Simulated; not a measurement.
**1,2-elimination**

Start structure (GeH$_{3}$SF, closed shell), relaxed at PBE0-D4/def2-TZVP:

Ge1  (-0.227, 0.077, 0.480)
F2  (1.255, -0.052, 1.385)
S3  (0.234, 0.655, -1.592)
H4  (0.630, -0.578, -1.947)
H5  (-1.029, 1.213, 1.117)
H6  (-0.863, -1.315, 0.558)
(Å)

The step: GeH₃SF ([F][GeH2][SH]) → GeH₂S ([S][GeH2]) + HF; bonds formed: F2–H4; bonds broken: Ge1–F2, S3–H4. Basis: def2-TZVPP and def2-QZVPP; cores frozen in the correlated methods. Filled d shells of the heavier atoms are correlated. The def2 sets are not built for correlating such inner shells, so the correlated values are less sure here. Extrapolation: Hartree–Fock as exp(−7.88 √X), correlation as X^−2.97. Energies below are by CCSD(T) at an estimated basis limit (MP2 extrapolated from triple and quadruple zeta, plus CCSD(T) − MP2 in triple zeta).

Question: What are the electronic barrier and the energy of the step, from the start structure to the end structure? (An estimate is asked for; the value comes from the calculation.)

Answer: The calculation gives: Barrier 39.27 kcal/mol; step energy 36.14 kcal/mol (uphill); reverse barrier, their difference, 3.14 kcal/mol. Barrier and step energy count from the start structure, the reverse barrier from the end structure.

The saddle point: One imaginary mode of 439i cm⁻¹.
```
  pair  start (Å)  saddle (Å)  end (Å)
 F2–H4       3.43        1.07     0.95
Ge1–F2       1.74        2.04     2.35
 S3–H4       1.34        1.85     2.33
```

Zero-point energy (harmonic, PBE0-D4): ZPE is 17.37 kcal/mol at the start and 16.00 kcal/mol at the saddle, so the barrier goes from 39.27 to 37.91 kcal/mol.

First-order rate constant out of the start structure at 298 K by transition-state theory, with harmonic vibrational free energies alone and no tunnelling: ΔA‡ = 38.37 kcal/mol, so k = (kB T/h) exp(−ΔA‡/kB T) ≈ 10^-15 s⁻¹ (an order of magnitude at best: rotation, the number of equivalent paths and anharmonicity are left out).

T1 diagnostic: at most 0.016.

Labels in which every atom is bracketed show which atoms are joined, not bond orders.

For scale, one of the runs: CCSD(T)/def2-TZVPP, 163 basis functions, launched by `dft run in.yaml --threads 2 --pin off --events-out ev --progress --plain --max-ram 4352MiB`. Time: 43 s of wall clock on 2 CPU threads of an Arm Neoverse V2; the host was shared. Peak host memory: 1.2 GiB.
